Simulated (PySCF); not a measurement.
# Computed properties of C3H3F3, SMILES [C@H]1(F)[C@H](F)[C@H]1F

C₃H₃F₃, SMILES F[C@H]1[C@H](F)[C@H]1F. Geometry optimised at PBE0-D3(BJ)/def2-SVP. The structure was generated by enumeration; whether it is a known compound was not checked. The values are those of a single conformer. All values are computed for the isolated molecule unless a solvent is named; none is compared with measurement here.

**Structure.** The optimised structure has Cs symmetry. All 21 harmonic modes at PBE0-D3(BJ)/def2-SVP (PySCF) are real, so it is a minimum. With heavy atoms numbered as in [F:1][C@H:2]1[C@H:3]([F:4])[C@H:5]1[F:6], the shortest bond between them is F1–C2 at 1.346 Å and the longest C2–C3 at 1.505 Å.

**Vibrations.** The strongest infrared lines (harmonic, unscaled, degenerate partners summed) lie at 1254 cm⁻¹ (105 km/mol, H 50 %, C 28 %, F 22 %), 1322 cm⁻¹ (59 km/mol, H 58 %, C 38 %), 1207 cm⁻¹ (55 km/mol, H 51 %, C 26 %, F 22 %). The softest mode is at 177 cm⁻¹ and the zero-point energy is 36.9 kcal/mol.

**Electronic structure.** M06-2X/def2-TZVP (PySCF) places the frontier levels at -10.01 and 1.31 eV, a gap of 11.32 eV, and gives a dipole moment of 1.26 D and a mean polarisability of 34.4 bohr³. PBE/def2-TZVP (PySCF) at the same geometry gives -6.92 and -0.68 eV, so its gap is 5.08 eV narrower. An orbital gap is neither the optical nor the fundamental gap.

**Excitations.** TDA-CAM-B3LYP/def2-SVPD (PySCF) has S1 at 7.41 eV (167 nm, f = 0.001, dark); the most intense of the 10 singlets computed lies at 9.36 eV (f = 0.04). T1 (TDA) is at 6.94 eV, 0.47 eV under S1. TDA-PBE/def2-SVPD (PySCF) puts S1 at 6.40 eV. No vertical singlet excitation falls in the visible range (under 3.1 eV).

**NMR.** GIAO shifts at KT2/pcSseg-1 (PySCF) (non-relativistic, atoms alike by connectivity averaged): ¹³C at 77.6 ppm against TMS; ¹H at 4.8 ppm against TMS; ¹⁹F at -284.8 ppm against CFCl3.

**Solvation.** SMD-ωB97X/6-31G* (PySCF) gives -1.2 kcal/mol in water, -2.9 kcal/mol in benzene, -3.6 kcal/mol in dimethylsulfoxide (1 M in both phases, gas-phase geometry); of these solvents dimethylsulfoxide holds the molecule best.
